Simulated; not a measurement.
Values are calculated unless marked as measured or tabulated.
The nickel ion Ni2+, configuration [Ar] 3d8.

Level of theory: non-relativistic Kohn-Sham, PBE, spin-polarised, spherical densities, point nucleus; open shells are filled with parallel spins first (a radial shooting solver on a logarithmic mesh with Libxc functionals).

Energy parts (hartree):
part                       energy
total                 -1507.05876
kinetic                1505.97478
electron-nucleus      -3578.61378
Hartree                 627.89238
exchange-correlation    -62.31215

Orbitals (lengths in bohr, moments of r in powers of bohr; r(90%) holds 90 % of the orbital's charge):
| orbital | occ. | eigenvalue (hartree) | r(90%) |
|---|---|---|---|
| 1s down | 1 | -299.2037 | 0.0977 |
| 1s up | 1 | -299.2036 | 0.0977 |
| 2s up | 1 | -36.10462 | 0.384 |
| 2s down | 1 | -36.06236 | 0.384 |
| 2p up | 3 | -31.60568 | 0.354 |
| 2p down | 3 | -31.57446 | 0.354 |
| 3s up | 1 | -4.72575 | 1.12 |
| 3s down | 1 | -4.64244 | 1.13 |
| 3p up | 3 | -3.35352 | 1.21 |
| 3p down | 3 | -3.27147 | 1.21 |
| 3d up | 5 | -1.08343 | 1.65 |
| 3d down | 3 | -1.00761 | 1.70 |

The highest occupied level is 3d down at -27.419 eV. The spin density at the nucleus is -0.458 e/bohr^3 (1s -0.016, 2s -1.001, 3s 0.559), a Fermi contact field of -24 T.

Timing: the run behind this needed 0.18 s of wall time on one thread (processor not recorded).
